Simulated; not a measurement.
Np+, configuration [Rn] 5f4 7s1 6f1 (not the ground configuration).

Method: Dirac Kohn-Sham, OLYP, spin-unpolarised, spherical densities, finite nucleus; open shells fill j = l - 1/2 first; Fermi nuclear charge, rms radius 5.7436 fm; computed with a radial shooting solver on a logarithmic mesh with Libxc functionals.

Energy parts (hartree):
part                       energy
total                 -28868.8030
kinetic                35505.4554
electron-nucleus      -74597.4037
Hartree                10720.4226
exchange-correlation    -497.2773

Orbitals (lengths in bohr, moments of r in powers of bohr; r(max) is where P^2 peaks):
orbital  occ.  eigenvalue (hartree)    r(max)
1s1/2       2             -4363.457  0.007974
2s1/2       2             -819.0656   0.04778
2p1/2       2             -791.0114   0.03397
2p3/2       4             -642.6353   0.04303
3s1/2       2             -207.9015    0.1349
3p1/2       2             -194.9439    0.1247
3p3/2       4             -160.6506    0.1427
3d3/2       4             -139.8998    0.1096
3d5/2       6             -132.9726    0.1144
4s1/2       2             -53.65480    0.3000
4p1/2       2             -47.75951    0.2957
4p3/2       4             -38.75993    0.3305
4d3/2       4             -29.30960    0.3180
4d5/2       6             -27.65702    0.3279
4f5/2       6             -15.21734    0.2780
4f7/2       8             -14.78196    0.2823
5s1/2       2             -12.32034    0.6215
5p1/2       2             -10.00415    0.6385
5p3/2       4              -7.84212    0.7106
5d3/2       4              -4.43410    0.7658
5d5/2       6              -4.11203    0.7893
5f5/2       4              -0.58003     1.008
5f7/2       0              -0.54337     1.028
6s1/2       2              -2.23586     1.320
6p1/2       2              -1.55787     1.437
6p3/2       4              -1.19671     1.628
6d3/2       0              -0.43880     2.141
6d5/2       0              -0.41039     2.229
6f5/2       1              -0.08554     7.968
6f7/2       0              -0.08519     7.986
7s1/2       1              -0.44260     3.143
7p1/2       0              -0.30189     3.722
7p3/2       0              -0.25618     4.220

The highest occupied level is 6f5/2 at -2.328 eV. The configuration is held as typed, so some empty levels lie below it. The density falls to 0.001 e/bohr^3 at r = 4.58 bohr. The electron density at the nucleus is 6.759e+06 e/bohr^3.

Run on one thread of a shared host, so times are rough (Arm Neoverse N1): 0.4 s of CPU time, 0.4 s wall, 24 iterations on 2398 mesh points.
